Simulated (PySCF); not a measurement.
Method: PySCF 2.14.0 with PBE0-D4/def2-TZVP. All species are isolated molecules in the gas phase. One relaxed conformer stands for a flexible species; it need not be the lowest. Excitations are Tamm–Dancoff values on a coarser integration grid. The basis has no diffuse functions, so Rydberg states are missing or too high.

Reference species (SMILES): `B/C=C/C=C/N` (neutral, multiplicity 1).

* **T1 excitation (TDA)**: 2.44 eV
* **HOMO**: -5.98 eV
* **LUMO**: -1.50 eV
* **S1–T1 gap (TDA)**: 2.23 eV

Changed species: `B/C=C/C(=C)N`.

**Question.** Give the shifts of the T1 excitation (TDA), HOMO, LUMO and S1–T1 gap (TDA).

**Answer.** the T1 excitation (TDA) decreases by 0.11 eV, to 2.33 eV; the HOMO falls by 0.49 eV, to -6.47 eV; the LUMO falls by 0.71 eV, to -2.21 eV; the S1–T1 gap (TDA) falls by 0.62 eV, to 1.61 eV.
